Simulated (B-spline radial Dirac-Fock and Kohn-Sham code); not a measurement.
Binding energies of Cm⁴⁺ at several levels of theory

System: curium as Cm⁴⁺, configuration [Rn] 5f6.

The density-functional columns are spherical, spin-unpolarised Dirac-Kohn-Sham results without Breit or QED terms: −ε is minus the orbital energy of the initial state and ΔSCF the difference of two total energies. The reference in the last column comes from Dirac-Fock energy differences between relaxed states, corrected for Breit and QED terms. All numbers are from a radial atomic solver, in eV; a selection of levels is shown. The Kohn-Sham columns are given as differences from the reference. For the 1s level of heavy atoms much of the gap between ΔSCF and the reference is the Breit and QED part, -855.9 eV here; for other levels the error of the functional can be larger.

| level | PBE −ε − DF | PBE ΔSCF − DF | LDA −ε − DF | LDA ΔSCF − DF | Dirac-Fock |
| --- | --- | --- | --- | --- | --- |
| K | +120.6 | +952.6 | +28.1 | +856.6 | 128282.0 |
| L1 | -171.2 | -10.1 | -186.6 | -25.2 | 24584.7 |
| L2 | -97.0 | +115.8 | -105.0 | +108.0 | 23704.9 |
| L3 | -153.7 | +6.6 | -156.7 | +3.8 | 19022.6 |
| M1 | -118.2 | -68.7 | -122.3 | -72.7 | 6398.6 |
| M2 | -93.7 | -39.7 | -95.6 | -41.5 | 6000.0 |
| M3 | -97.9 | -52.4 | -98.4 | -52.8 | 4900.0 |
| M4 | -73.2 | -18.1 | -73.0 | -17.8 | 4280.2 |
| M5 | -76.8 | -24.4 | -76.4 | -24.0 | 4065.2 |
| N1 | -71.9 | -49.3 | -73.8 | -51.2 | 1744.6 |
| N2 | -61.5 | -38.8 | -62.4 | -39.6 | 1562.0 |
| N3 | -60.1 | -39.7 | -60.9 | -40.4 | 1266.5 |
| N4 | -45.4 | -24.7 | -45.5 | -24.8 | 977.3 |
| N5 | -45.2 | -25.1 | -45.3 | -25.1 | 923.8 |
| N6 | -24.0 | -2.9 | -23.6 | -2.4 | 541.3 |
| N7 | -24.5 | -3.6 | -24.0 | -3.1 | 527.3 |
| O1 | -29.6 | -17.5 | -29.3 | -17.2 | 442.1 |
| O2 | -23.7 | -11.9 | -23.2 | -11.4 | 366.8 |
| O3 | -24.4 | -13.5 | -24.4 | -13.5 | 294.2 |
| O4 | -13.3 | -3.1 | -13.1 | -2.9 | 180.9 |
| O5 | -13.3 | -3.3 | -13.2 | -3.1 | 169.9 |
| O6,7 | -5.5 | +2.7 | -5.3 | +3.0 | 51.33 |
| P1 | -10.1 | -2.5 | -9.7 | -2.1 | 104.3 |
| P2 | -5.9 | +1.2 | -5.5 | +1.6 | 78.95 |
| P3 | -5.3 | +1.1 | -5.0 | +1.4 | 65.26 |

Values without a named source are computed, but for edge energies of neutral atoms, which are taken from tables.
